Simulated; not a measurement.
Reactions of CH4FNOSi, SMILES `N=C(F)O[SiH3]`.

Program: an electronic-structure code. Geometries: PBE0-D4/def2-TZVP. ΔE: electronic, gas phase. CCSD(T)/CBS adds triple-zeta CCSD(T) − MP2 to the extrapolated MP2 energy (def2 sets, frozen cores). This one scheme is used for every species. Functionals use def2-TZVPP. For Br, Ga outer-core shells are correlated without core-valence functions, which leaves a few kJ/mol of doubt a bond. Scalar relativity is left out up to krypton. Each species was taken in one conformer, which may not be the lowest.

| reaction | PBE-D4 (eV) | HF/CBS(def2) (eV) | r2SCAN-D4 (eV) | PBE0-D4 (eV) |
| --- | --- | --- | --- | --- |
| `N=C(F)O[SiH3]` + `[OH][GaH][Br]` → `[SiH3][O][GaH][Br]` + `N=C(O)F` | -0.32 | -0.44 | -0.35 | -0.36 |
| `N=C(F)O[SiH3]` + `CBN[SiH3]` → `CBN([SiH3])[SiH3]` + `N=C(O)F` | 0.22 | 0.41 | 0.28 | 0.22 |
| `N=C(F)O[SiH3]` + `C[O][Ga]([OH])[SH]` → `C[O][Ga]([SH])[O][SiH3]` + `N=C(O)F` | -0.34 | -0.46 | -0.37 | -0.38 |
| `N=C(F)O[SiH3]` + `N=CS` → `[SiH3]/N=C\S` + `N=C(O)F` | 0.14 | 0.39 | 0.20 | 0.19 |
| `N=C(F)O[SiH3]` + H₂ → `N=CF` + `O[SiH3]` | -0.44 | -0.65 | -0.41 | -0.47 |

(1) Give the CCSD(T)/CBS values in the same order. (An estimate is asked.)

Largest T1 diagnostic: 0.015, for `[SiH3]/N=C\S`.

Results:

(1) The calculation gave: -0.35, 0.28, -0.35, 0.29, -0.58 eV.

Wall times of runs on species here: PBE0-D4/def2-TZVP vibrational analysis (10 runs), 0.15 s to 3.5 min each. They ran on 2 to 4 threads of various AMD EPYC, Arm Neoverse and Intel Xeon processors (where recorded), plus one NVIDIA H100 GPU for one of the runs. Some shared hosts and GPUs; development build.
